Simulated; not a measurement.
Consider the substitution at a C–B bond: `NB(O)CO` + `C[SiH2]N` → `C[SiH2]NCO` + `NBO`.

Gas-phase electronic energies from the program, PBE0-D4/def2-TZVP geometries. CCSD(T)/CBS is the MP2 limit (def2-TZVPP, def2-QZVPP) plus CCSD(T) − MP2 in def2-TZVPP, frozen cores. This one scheme is used for every species. Functionals use def2-TZVPP. One conformer a species, not always the lowest.

```tsv
species	PBE energy (Eh)
`NB(O)CO`	-271.65543
`C[SiH2]N`	-386.35975
`C[SiH2]NCO`	-500.80404
`NBO`	-157.20138
```

Task: Work out ΔE.

Result: ΔE = (-500.80404) + (-157.20138) − (-271.65543) − (-386.35975) = 0.00976 Eh = +25.6 kJ/mol. CCSD(T)/CBS gives +29.4 kJ/mol.

Largest T1 diagnostic among the species: 0.012.

Wall-clock times of runs on species here: PBE0-D4/def2-TZVP vibrational analysis (3 runs), 62 s to 1.9 min each. They ran on 2 to 4 threads of Arm Neoverse V2 (where recorded). Some shared hosts; development build.
